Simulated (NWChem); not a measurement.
# C₃H₃NOSi; SMILES N#CC1=C[SiH2]O1

```xyz
9

N     -0.0997    -3.0497     0.0000
C     -0.0291    -1.8782     0.0000
C      0.0912    -0.4480     0.0000
C      1.2071     0.3478     0.0000
Si    -0.0269     1.7387     0.0000
O     -1.0712     0.3081     0.0000
H      2.2617     0.0574     0.0000
H     -0.2195     2.5611     1.2366
H     -0.2195     2.5611    -1.2366
```
Atoms are numbered in this order, from 1.

Level: PBE-D3(BJ)/def2-SVP (NWChem), optimised geometry, unscaled harmonic frequencies. 

Question: List the harmonic frequencies with IR intensities, and the thermochemistry.

Answer: 
```json
[
 {"frequency (cm⁻¹)": "112", "IR intensity (km/mol)": "0.2"},
 {"frequency (cm⁻¹)": "168", "IR intensity (km/mol)": "1.5"},
 {"frequency (cm⁻¹)": "333", "IR intensity (km/mol)": "7.4"},
 {"frequency (cm⁻¹)": "479", "IR intensity (km/mol)": "16.1"},
 {"frequency (cm⁻¹)": "540", "IR intensity (km/mol)": "5.0"},
 {"frequency (cm⁻¹)": "553", "IR intensity (km/mol)": "0.8"},
 {"frequency (cm⁻¹)": "618", "IR intensity (km/mol)": "56.9"},
 {"frequency (cm⁻¹)": "657", "IR intensity (km/mol)": "16.2"},
 {"frequency (cm⁻¹)": "679", "IR intensity (km/mol)": "0.1"},
 {"frequency (cm⁻¹)": "707", "IR intensity (km/mol)": "9.6"},
 {"frequency (cm⁻¹)": "718", "IR intensity (km/mol)": "47.7"},
 {"frequency (cm⁻¹)": "760", "IR intensity (km/mol)": "49.1"},
 {"frequency (cm⁻¹)": "927", "IR intensity (km/mol)": "148.4"},
 {"frequency (cm⁻¹)": "942", "IR intensity (km/mol)": "13.2"},
 {"frequency (cm⁻¹)": "1026", "IR intensity (km/mol)": "49.9"},
 {"frequency (cm⁻¹)": "1239", "IR intensity (km/mol)": "127.3"},
 {"frequency (cm⁻¹)": "1531", "IR intensity (km/mol)": "51.0"},
 {"frequency (cm⁻¹)": "2197", "IR intensity (km/mol)": "90.6"},
 {"frequency (cm⁻¹)": "2213", "IR intensity (km/mol)": "88.2"},
 {"frequency (cm⁻¹)": "2276", "IR intensity (km/mol)": "2.0"},
 {"frequency (cm⁻¹)": "3219", "IR intensity (km/mol)": "4.9"}
]
```

* **zero-point energy**: 31.3 kcal/mol
* **thermal correction to the enthalpy at 298.15 K (with zero-point energy)**: 35.6 kcal/mol
* **heat capacity Cv**: 21.6 cal/(mol K)
* **entropy at 298.15 K and 1 atm (symmetry number 1)**: 77.3 cal/(mol K)
* **dipole moment**: 4.31 D

Rigid rotor and harmonic oscillator.
